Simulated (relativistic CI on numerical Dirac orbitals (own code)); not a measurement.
Cf LXIV: sensitivity of the levels to the model

Base calculation: Dirac-Coulomb-Breit CI, separate exchange-only KLI orbitals for each configuration, QED by a radiative potential, unscaled Slater integrals.

Configuration list (outside the closed core [Ar] 3d10): 4s²4p⁵, 4s²4p⁴4d, 4s4p⁶, 4s²4p⁴4f, 4s4p⁵4d, 4s4p⁵4f, 4s²4p³4d4f, 4s4p⁴4d², 4p⁶4d, 4p⁶4f, 4s4p⁴4f², 4p⁵4d², 4p⁴4d³, 4p⁴4d²4f. Double excitations out of closed p, d and f shells are left out; levels of such configurations are missing from the list, as are those of other unlisted configurations, and high levels can miss mixing partners.

Variants: (1) non-relativistic limit. Shifts of the energy above 4s²4p⁵ ²P°3/2, in eV, for the lowest level and the first level of each name with at least 55 % of one term (blank where a level changes its place among those of its configuration and J or its character, or is not in the variant):

```
           Level     Base      Δ(1)
   4s²4p⁵ ²P°3/2    0.000     0.000
  4s²4p⁴4d ²D3/2  256.912          
  4s²4p⁴4d ⁴F9/2  323.908  -107.575
  4s²4p⁴4d ²P1/2  330.242  -113.464
   4s²4p⁵ ²P°1/2  431.176  -431.175
     4s4p⁶ ²S1/2  607.513  -477.218
 4s²4p⁴4f ⁴D°1/2  617.772  -103.648
4s²4p⁴4f ⁴G°11/2  642.108  -133.869
 4s²4p⁴4f ²F°7/2  650.783          
  4s²4p⁴4d ⁴D1/2  659.026          
  4s²4p⁴4d ²G7/2  673.184          
  4s²4p⁴4d ²G9/2  758.144  -532.918
  4s4p⁵4d ⁴P°1/2  843.086  -490.527
  4s4p⁵4d ²P°1/2  878.548
```

At this charge energies of transitions that change n are usually good to better than 1 %, and those within a shell (Δn = 0) to a few per cent.

Ionisation energy from the two ground configurations alone: base 4406.81 eV. The NIST ASD value (theoretical) is 4407 eV.

LS names give the leading component of a level, which can be under half, so a name can repeat, a term be missing and a line seem to break the LS rules.

Of two timed runs behind this, the shorter took 1.3 s of wall time and the longer 1.6 s, on one thread of Arm Neoverse V2. The hosts were shared with other jobs.
